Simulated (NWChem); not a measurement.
```json
[
 {"": "A", "SMILES": "[PbH][Cl]", "formula": "PbHCl, singlet", "geometry optimised at": "PBE0/def2-SVP"},
 {"": "B", "SMILES": "O[SiH2][AsH2]", "formula": "SiAsH5O", "geometry optimised at": "PBE0/def2-SVP"},
 {"": "C", "SMILES": "[NH2][Sn][I]", "formula": "SnNH2I, singlet", "geometry optimised at": "PBE0/def2-SVP"},
 {"": "D", "SMILES": "O=C=N[SiH3]", "formula": "CH3NOSi", "geometry optimised at": "PBE-D3(BJ)/def2-SVP"}
]
```

Problem. Rank by static isotropic polarisability, lowest first, as NWChem gives it at B3LYP/def2-SVPD; def2 core potentials past Kr. Flexible species stand in one conformer each, which need not be the lowest.

Solution. D (50.7 bohr³), A (61.5 bohr³), B (67.2 bohr³), C (93.3 bohr³)
